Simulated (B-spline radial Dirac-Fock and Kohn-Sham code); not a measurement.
Calculated with a radial B-spline solver, using independent-particle rates on relativistic LDA orbitals of the hole state (multipoles up to L = 3, Coulomb Auger matrix elements, transition energies from Dirac-Fock). Free neutral atoms.

**Question.** Order these holes by fluorescence yield, smallest first.
A. Sc L3 (2p3/2)
B. Cu K (1s)
C. Hs K (1s)
D. Cr L2 (2p1/2)
E. Pr L2 (2p1/2)

**Answer.** A (0.000670), D (0.00328), E (0.126), B (0.451), C (0.983).

**Question.** Order these holes by fluorescence yield, smallest first.
A. Fm L2 (2p1/2)
B. Te M4 (3d3/2)
C. Rb M4 (3d3/2)
D. Zn L3 (2p3/2)
E. O K (1s)

**Answer.** C (0.000145), B (0.000378), E (0.00751), D (0.0108), A (0.525).

**Question.** Order these holes by fluorescence yield, smallest first.
A. Ag M5 (3d5/2)
B. Br M5 (3d5/2)
C. Og M5 (3d5/2)
D. Ba M5 (3d5/2)
E. Mn L3 (2p3/2)

**Answer.** B (4.78e-05), A (0.000218), D (0.000460), E (0.00402), C (0.109).
